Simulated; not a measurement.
Results of a calculation; reference values are marked as such.
The radium ion Ra2+, 86 electrons, occupied as [Rn] (the NIST ground configuration). Code: a radial shooting solver on a logarithmic mesh with Libxc functionals. Model: scalar-relativistic Kohn-Sham, BLYP, spin-polarised, spherical densities, point nucleus.

Local quantities along the radius. ELF = 1/(1 + alpha^2) is the electron localisation function; alpha = (tau - tau_W)/tau_unif compares the Pauli kinetic energy density with that of the uniform gas (summed over spins). tau is taken from the large components.

r (bohr)	ELF	alpha
0.0008955	1.000	0.02055
0.001204	0.999	0.02309
0.001619	0.999	0.02690
0.002176	0.999	0.03281
0.002926	0.998	0.04248
0.003934	0.996	0.05932
0.005289	0.992	0.09117
0.007111	0.976	0.1575
0.009638	0.910	0.3147
0.01296	0.691	0.6692
0.01742	0.395	1.239
0.02342	0.358	1.338
0.03149	0.587	0.8391
0.04234	0.742	0.5895
0.05692	0.617	0.7873
0.07653	0.356	1.345
0.1029	0.526	0.9489
0.1394	0.707	0.6443
0.1875	0.398	1.231
0.2521	0.420	1.175
0.3389	0.716	0.6292
0.4556	0.511	0.9791
0.6126	0.351	1.359
0.8236	0.658	0.7214
1.107	0.469	1.065
1.489	0.407	1.206
2.018	0.731	0.6072
2.713	0.694	0.6647
3.647	0.269	1.650
4.903	0.015	8.189
6.592	0.000	97.72

On this mesh the ELF has minima near r = 0.020, 0.077, 0.22, 0.53, 1.3 bohr, which separate the shells, and maxima near 0.042 (0.74), 0.14 (0.71), 0.34 (0.72), 0.82 (0.66), 2.3 (0.76).

Timing: the calculation behind this needed 0.44 s on one thread of Arm Neoverse N1. The host was shared with other jobs, which can slow a run.
